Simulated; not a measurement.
Harmonic frequencies (cm⁻¹) at PBE0-D4/def2-TZVP from the program: 74, 118, 164, 182, 267, 359, 476, 529, 608, 736, 837, 981, 996, 1175, 1181, 1238, 1397, 1461, 1474, 1494, 1811, 1996, 2002, 3054, 3074, 3125, 3169.

Each molecule was computed in one conformer, which needn't be the lowest.

Question: Which molecule is it?
A. `CO/C=[N]/[GaH2]`
B. `[SiH3]C[CH2][GaH2]`
C. `O[SiH2][SiH2][ZnH]`
D. `C=CN1C=C1`

Answer: A.

Wall-clock times of runs on species here: PBE0-D4/def2-TZVP vibrational analysis (4 runs), 2.4 to 3.8 min each. They ran on 2 to 4 threads of Arm Neoverse V1 or Intel Xeon Platinum 8488C. Shared hosts; development build.
